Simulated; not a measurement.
`C=C[SiH2]I` and `C=C[SiH2][SiH2]Cl` differ in one atom or group.

PBE0-D4/def2-TZVP geometries, multiplicity 1. Each molecule was computed in one conformer, which needn't be the lowest.

Elements past krypton have def2 core potentials.

| property | `C=C[SiH2]I` |
| --- | --- |
| HOMO energy (PBE/def2-TZVPP) / eV | -6.40 |
| size of the dipole moment (ωB97M-V/def2-TZVPP) / D | 2.04 |
| HOMO energy (ωB97M-V/def2-TZVPP) / eV | -9.64 |
| HOMO–LUMO gap (PBE0/def2-TZVPP) / eV | 6.38 |
| LUMO energy (PBE0/def2-TZVPP) / eV | -1.14 |
| LUMO energy (ωB97M-V/def2-TZVPP) / eV | 0.84 |

(1) What does the change do to each property? (Estimate.)

Answers

(1) The program gave:
```json
{"property": "HOMO energy (PBE/def2-TZVPP) / eV", "`C=C[SiH2][SiH2]Cl`": "-6.58", "shift": "-0.18"}
{"property": "size of the dipole moment (ωB97M-V/def2-TZVPP) / D", "`C=C[SiH2][SiH2]Cl`": "1.63", "shift": "-0.41"}
{"property": "HOMO energy (ωB97M-V/def2-TZVPP) / eV", "`C=C[SiH2][SiH2]Cl`": "-9.72", "shift": "-0.08"}
{"property": "HOMO–LUMO gap (PBE0/def2-TZVPP) / eV", "`C=C[SiH2][SiH2]Cl`": "6.82", "shift": "0.44"}
{"property": "LUMO energy (PBE0/def2-TZVPP) / eV", "`C=C[SiH2][SiH2]Cl`": "-0.85", "shift": "0.29"}
{"property": "LUMO energy (ωB97M-V/def2-TZVPP) / eV", "`C=C[SiH2][SiH2]Cl`": "1.11", "shift": "0.27"}
```

With PBE0 the HOMO falls by 0.15 eV and the LUMO rises by 0.29 eV, so the gap widens by about 0.44 eV. PBE moves the HOMO by -0.18 eV and ωB97M-V by -0.08 eV. The zero-point energy changes by 47.3 kJ/mol with +9 modes. Dipoles are sizes alone; their direction can turn.

Spin–orbit coupling is left out; it splits and shifts lone-pair levels of the heavy atoms by tenths of an eV.

Positive LUMOs are unbound, so they and the gaps depend on the basis.

Wall-clock times of runs on species here (9 to 12 atoms): PBE0-D4/def2-TZVPP single point (2 runs), 2.6 to 4.4 s each; B97M-V/def2-TZVPP single point (2 runs), 9 to 13 s each; wB97M-V/def2-TZVPP single point (2 runs), 10 to 16 s each; PBE0-D4/def2-TZVP relaxation (2 runs), 30 to 55 s each; PBE0-D4/def2-TZVP vibrational analysis (2 runs), 1.8 to 3.5 min each. They ran on 4 threads of Arm Neoverse V1 (where recorded). Some hosts were shared, and the program was a development build.
